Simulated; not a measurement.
Consider the ligand exchange at the Si–Cl bond: `CB(C)[SiH2]Cl` + NH₃ → `CB(C)[SiH2]N` + HCl.

Isolated molecules relaxed with PBE0-D4/def2-TZVP; ΔE leaves out vibrations. CCSD(T)/CBS is the MP2 limit (def2-TZVPP, def2-QZVPP) plus CCSD(T) − MP2 in def2-TZVPP, frozen cores. This one scheme is used for every species. DFT in def2-TZVPP. B3LYP here is the variant with VWN-RPA as its local correlation; programs differ in this. One conformer a species, not always the lowest.

| level | ΔE (kcal/mol) | difference from CCSD(T)/CBS |
| --- | --- | --- |
| PBE-D4 | 16.3 | 0.6 |
| r2SCAN-D4 | 16.3 | 0.6 |
| PBE0-D4 | 16.3 | 0.6 |
| B3LYP-D4 | 15.6 | -0.1 |
| ωB97X-V | 15.7 | 0.0 |
| ωB97M-V | 15.8 | 0.1 |
| B2PLYP | 15.5 | -0.2 |
| PBE | 16.2 | 0.5 |
| r2SCAN | 16.3 | 0.6 |
| PBE0 | 16.3 | 0.6 |
| B3LYP | 15.5 | -0.2 |
| HF/def2-TZVPP | 15.8 | 0.1 |
| MP2/def2-TZVPP | 15.6 | -0.1 |
| SCS-MP2/def2-TZVPP | 15.2 | -0.5 |
| CCSD/def2-TZVPP | 14.7 | -1.0 |
| CCSD(T)/def2-TZVPP | 14.8 | -0.9 |
| HF/def2-QZVPP | 15.7 | 0.0 |
| MP2/def2-QZVPP | 16.1 | 0.4 |
| SCS-MP2/def2-QZVPP | 15.7 | 0.0 |
| HF/CBS(def2) | 15.7 | 0.0 |
| MP2/CBS(def2) | 16.6 | 0.9 |
| CCSD/CBS(def2) | 15.6 | -0.1 |
| CCSD(T)/CBS | 15.7 | 0 |

Largest T1 diagnostic among the species: 0.011.

CCSD(T)/CBS has its own doubt, a few kJ/mol and more with outer-core shells, so smaller differences from it don't rank the levels.

Wall times of runs on species here (2 to 15 atoms): B97M-V/def2-TZVPP single point (3 runs), 0.7 to 8 s each; B3LYP-D4/def2-TZVPP single point (4 runs), 0.25 to 7 s each; wB97M-V/def2-TZVPP single point (4 runs), 0.8 to 15 s each; CCSD(T)/def2-TZVPP single point (4 runs), 0.25 s to 7.3 min each. They ran on 2 to 4 threads of AMD EPYC 7R13 or Arm Neoverse V1 (where recorded). Some hosts were shared with other jobs. The program was a development build.
